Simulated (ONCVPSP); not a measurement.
# Transferability test, ONCV potential for nobelium (No)

```json
{
  "Element": "No",
  "Generator": "ONCVPSP 4.0.1",
  "Type": "optimised norm-conserving Vanderbilt (ONCV)",
  "Functional": "LDA (Perdew-Wang 92)",
  "Relativity": "fully relativistic",
  "Frozen core": "[Xe] 4f14 5d10 5f13",
  "Valence charge": "11",
  "Reference configuration": "6s2 6p6 6d1 7s1 (charge +1)",
  "Partial waves": "6s+7s: rc 1.85 bohr, ncon 4, nbas 7, qcut 5.7 1/bohr, 3 projectors, debl 2.9 Ha; 6p: rc 2.20 bohr, ncon 4, nbas 7, qcut 7.2 1/bohr, 2 projectors, debl 0.5 Ha; 6d: rc 3.05 bohr, ncon 4, nbas 8, qcut 5.7 1/bohr, 2 projectors, debl 3.3 Ha",
  "Local potential": "polynomial inside 1.40 bohr (lpopt 5, dvloc0 3 Ha)",
  "Core correction": "Teter function, fcfact 4, rcfact 2.06"
}
```

Open shells are filled in proportion to 2j + 1.

In the p channel the program set the typed energies aside and used -1.195, 0.250 Ha (j = l + 1/2; the other j can differ).

Energies are relative to the spin-unpolarised reference configuration 6s2 6p6 6d1 7s1; without spin polarisation the order of configurations can differ from experiment.

```
valence configuration  charge  ΔE all-electron (eV)  error AE − PS (meV)
      6s2 6p6 6d1 7s2       0                -8.115                  -51
      6s2 6p6 6d1 7s0      +2                14.320                 -139
      6s2 6p6 6d0 7s0      +3                33.628                 -724
      6s2 6p6 6d0 7s2      +1                -3.243                  -28
```

Levels in the configuration 6s2 6p6 6d1 7s2:

```csv
level,all-electron (eV),pseudo (eV)
6s j=1/2,-68.432,-68.370
6p j=3/2,-25.656,-25.630
6p j=1/2,-43.067,-43.023
6d j=5/2,-1.366,-1.320
6d j=3/2,-2.008,-1.959
7s j=1/2,-5.267,-5.196
```

Run time: the ONCVPSP run behind this needed 6.5 s on one thread (processor not recorded).
